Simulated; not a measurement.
Ta V, configuration [Xe] 4f14 5d1 (the NIST ground configuration).

Method: scalar-relativistic Kohn-Sham, r2SCAN, spin-polarised, spherical densities, finite nucleus; open shells are filled with parallel spins first (spin-orbit coupling, left out, can overturn this in heavy ions); meta-GGA in the generalised Kohn-Sham scheme; Fermi nuclear charge, rms radius 5.3507 fm; computed with a radial shooting solver on a logarithmic mesh with Libxc functionals.

Energy parts (hartree):
total: -15600.9700
kinetic: 17136.9078
electron-nucleus: -38419.4520
Hartree: 5996.0284
exchange-correlation: -314.4542

Orbitals (lengths in bohr, moments of r in powers of bohr; <r^-3> diverges for s and p1/2; r(max) is where P^2 peaks):
[
 {"orbital": "1s up", "occ.": "1", "eigenvalue (hartree)": "-2479.847", "<r^4>": "6.214e-07", "<r^-3>": "-", "r(max)": "0.01168"},
 {"orbital": "1s down", "occ.": "1", "eigenvalue (hartree)": "-2479.848", "<r^4>": "6.214e-07", "<r^-3>": "-", "r(max)": "0.01168"},
 {"orbital": "2s up", "occ.": "1", "eigenvalue (hartree)": "-428.3011", "<r^4>": "0.00009391", "<r^-3>": "-", "r(max)": "0.06683"},
 {"orbital": "2s down", "occ.": "1", "eigenvalue (hartree)": "-428.2980", "<r^4>": "0.00009391", "<r^-3>": "-", "r(max)": "0.06683"},
 {"orbital": "2p up", "occ.": "3", "eigenvalue (hartree)": "-375.4554", "<r^4>": "0.00007338", "<r^-3>": "18750", "r(max)": "0.05477"},
 {"orbital": "2p down", "occ.": "3", "eigenvalue (hartree)": "-375.4530", "<r^4>": "0.00007338", "<r^-3>": "18750", "r(max)": "0.05477"},
 {"orbital": "3s up", "occ.": "1", "eigenvalue (hartree)": "-99.67053", "<r^4>": "0.003453", "<r^-3>": "-", "r(max)": "0.1885"},
 {"orbital": "3s down", "occ.": "1", "eigenvalue (hartree)": "-99.67076", "<r^4>": "0.003453", "<r^-3>": "-", "r(max)": "0.1885"},
 {"orbital": "3p up", "occ.": "3", "eigenvalue (hartree)": "-83.87658", "<r^4>": "0.003709", "<r^-3>": "4171", "r(max)": "0.1864"},
 {"orbital": "3p down", "occ.": "3", "eigenvalue (hartree)": "-83.87656", "<r^4>": "0.003708", "<r^-3>": "4171", "r(max)": "0.1864"},
 {"orbital": "3d up", "occ.": "5", "eigenvalue (hartree)": "-65.41355", "<r^4>": "0.002881", "<r^-3>": "537.1", "r(max)": "0.1521"},
 {"orbital": "3d down", "occ.": "5", "eigenvalue (hartree)": "-65.41217", "<r^4>": "0.002881", "<r^-3>": "537.1", "r(max)": "0.1521"},
 {"orbital": "4s up", "occ.": "1", "eigenvalue (hartree)": "-21.76257", "<r^4>": "0.08197", "<r^-3>": "-", "r(max)": "0.4290"},
 {"orbital": "4s down", "occ.": "1", "eigenvalue (hartree)": "-21.76091", "<r^4>": "0.08199", "<r^-3>": "-", "r(max)": "0.4290"},
 {"orbital": "4p up", "occ.": "3", "eigenvalue (hartree)": "-16.55921", "<r^4>": "0.1091", "<r^-3>": "956.4", "r(max)": "0.4495"},
 {"orbital": "4p down", "occ.": "3", "eigenvalue (hartree)": "-16.55788", "<r^4>": "0.1091", "<r^-3>": "956.2", "r(max)": "0.4495"},
 {"orbital": "4d up", "occ.": "5", "eigenvalue (hartree)": "-9.86330", "<r^4>": "0.1634", "<r^-3>": "105.3", "r(max)": "0.4617"},
 {"orbital": "4d down", "occ.": "5", "eigenvalue (hartree)": "-9.86157", "<r^4>": "0.1632", "<r^-3>": "105.3", "r(max)": "0.4617"},
 {"orbital": "4f up", "occ.": "7", "eigenvalue (hartree)": "-2.47412", "<r^4>": "0.6251", "<r^-3>": "17.30", "r(max)": "0.4426"},
 {"orbital": "4f down", "occ.": "7", "eigenvalue (hartree)": "-2.46852", "<r^4>": "0.6037", "<r^-3>": "17.37", "r(max)": "0.4425"},
 {"orbital": "5s up", "occ.": "1", "eigenvalue (hartree)": "-4.29923", "<r^4>": "2.643", "<r^-3>": "-", "r(max)": "0.9887"},
 {"orbital": "5s down", "occ.": "1", "eigenvalue (hartree)": "-4.27743", "<r^4>": "2.605", "<r^-3>": "-", "r(max)": "0.9871"},
 {"orbital": "5p up", "occ.": "3", "eigenvalue (hartree)": "-3.02058", "<r^4>": "4.835", "<r^-3>": "137.2", "r(max)": "1.118"},
 {"orbital": "5p down", "occ.": "3", "eigenvalue (hartree)": "-2.98825", "<r^4>": "4.724", "<r^-3>": "139.5", "r(max)": "1.114"},
 {"orbital": "5d up", "occ.": "1", "eigenvalue (hartree)": "-1.51942", "<r^4>": "18.24", "<r^-3>": "8.979", "r(max)": "1.445"},
 {"orbital": "5d down", "occ.": "0", "eigenvalue (hartree)": "-1.46446", "<r^4>": "17.89", "<r^-3>": "9.310", "r(max)": "1.429"},
 {"orbital": "6s up", "occ.": "0", "eigenvalue (hartree)": "-1.32315", "<r^4>": "71.39", "<r^-3>": "-", "r(max)": "2.356"},
 {"orbital": "6s down", "occ.": "0", "eigenvalue (hartree)": "-1.25888", "<r^4>": "75.66", "<r^-3>": "-", "r(max)": "2.366"},
 {"orbital": "6p up", "occ.": "0", "eigenvalue (hartree)": "-1.01620", "<r^4>": "141.6", "<r^-3>": "25.27", "r(max)": "2.803"}
]

The highest occupied level is 5d up at -41.346 eV. The electron density at the nucleus is 1.394e+06 e/bohr^3 (large components only). For comparison, the ionisation energy in NIST's Atomic Spectra Database is 48.27 eV (semi-empirical). In exact Kohn-Sham theory the highest level is minus the ionisation energy, but local and semilocal functionals leave it too shallow, through self-interaction and a potential that decays too fast; potentials with the right tail come closer. Summed over all electrons, <r^2> = 29.99 bohr^2, which gives a Langevin (diamagnetic) susceptibility term of -23.8 x 10^-6 cm^3/mol. The density falls to 0.001 e/bohr^3 at r = 3.04 bohr. The spin density at the nucleus is -6.661 e/bohr^3 (1s 0.026, 2s -0.649, 3s 0.260, 4s 0.923, 5s -7.221). Spin moment in Bohr magnetons: 1.

Time and hardware: the run behind this took 0.25 s on one thread of Arm Neoverse V2. The host was shared, so the time is rough.
